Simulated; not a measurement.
Results of a calculation; reference values are marked as such.
All-electron atom: the francium ion Fr+ in [Rn] (the NIST ground configuration). Code: a radial shooting solver on a logarithmic mesh with Libxc functionals. Model: scalar-relativistic Kohn-Sham, r2SCAN, spin-polarised, spherical densities, finite nucleus; meta-GGA in the generalised Kohn-Sham scheme; Fermi nuclear charge, rms radius 5.6951 fm.

Normalised radial functions P(r) = r R(r), r in bohr:

r	5p	6s	6p
0.0006698	0.0021	0.0372	0.0007
0.001048	0.0043	0.0506	0.0015
0.001641	0.0089	0.0672	0.0032
0.002568	0.0182	0.0856	0.0065
0.00402	0.0368	0.1019	0.0132
0.006291	0.0727	0.1070	0.0261
0.009926	0.1379	0.0848	0.0494
0.01554	0.2355	0.0186	0.0844
0.02432	0.3389	-0.0871	0.1213
0.03806	0.3410	-0.1626	0.1218
0.05957	0.0748	-0.0742	0.0259
0.09324	-0.3934	0.1694	-0.1415
0.1459	-0.3882	0.1642	-0.1355
0.2303	0.4643	-0.2543	0.1714
0.3604	0.5474	-0.1319	0.1723
0.5641	-0.7971	0.4656	-0.3129
0.8829	-1.2402	-0.0011	-0.2072
1.382	-0.4713	-0.8375	0.5347
2.163	-0.0529	-0.6785	0.7556
3.385	-0.0013	-0.1838	0.3697
5.341	0.0000	-0.0129	0.0630

5p: eigenvalue -151.95 eV, 3 radial nodes at r = 0.0642, 0.184, 0.442 bohr, <r> = 0.848 bohr, 90 % of the charge inside 1.21 bohr. 6s: eigenvalue -34.470 eV, 5 radial nodes at r = 0.0170, 0.0690, 0.177, 0.394, 0.882 bohr, <r> = 1.77 bohr, 90 % of the charge inside 2.55 bohr. 6p: eigenvalue -17.816 eV, 4 radial nodes at r = 0.0641, 0.183, 0.427, 1.01 bohr, <r> = 2.23 bohr, 90 % of the charge inside 3.25 bohr.

The run behind this took 0.28 s of wall time on one thread (processor not recorded).
